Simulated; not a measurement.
Someone proposes this structure and relaxes it. [AlH3F]−, start shape: square planar, trans F/H, H/H.

```xyz
5

Al     0.0000     0.0508     0.0000
H      1.4853     0.0508     0.0000
H      0.0000     1.5361     0.0000
H     -1.4853     0.0508     0.0000
F      0.0000    -1.6886     0.0000
```
Charge -1, spin multiplicity 1.

Question: Describe the outcome of relaxing it with PBE/def2-TZVPD, restricted.

Answer: After 6 energy evaluations the energy has fallen by 74.5 kJ/mol and the intended bonds are there, in a shape that is square planar, trans F/H, H/H. The end point (C2v): first-order saddle, 659i cm⁻¹. The lowest imaginary mode moves mainly H3, H2, H4.
Pushed off the saddle, the structure relaxes by a further 162.5 kJ/mol and now the bonds are those of the previous point, in a shape that is tetrahedral (now against before: Al–H 1.65 against 1.68/1.71 Å; sorted bond angles differing by up to 72°). The end point (C3v): minimum.

Final geometry:
```xyz
5

Al     0.0000     0.0295     0.0327
H      1.3565     0.0543     0.9742
H      0.0000     1.3074    -1.0133
H     -1.3565     0.0543     0.9742
F      0.0000    -1.4455    -0.8972
```

Bonds are judged by distance (1.2 times the sum of covalent radii, 1.32 for bridging hydrogen, 1.5 where pieces are held stiffly; atoms across a flat four-ring of two O, N, S or halogen bridges, and doubly bridged s-block atoms, are not joined).
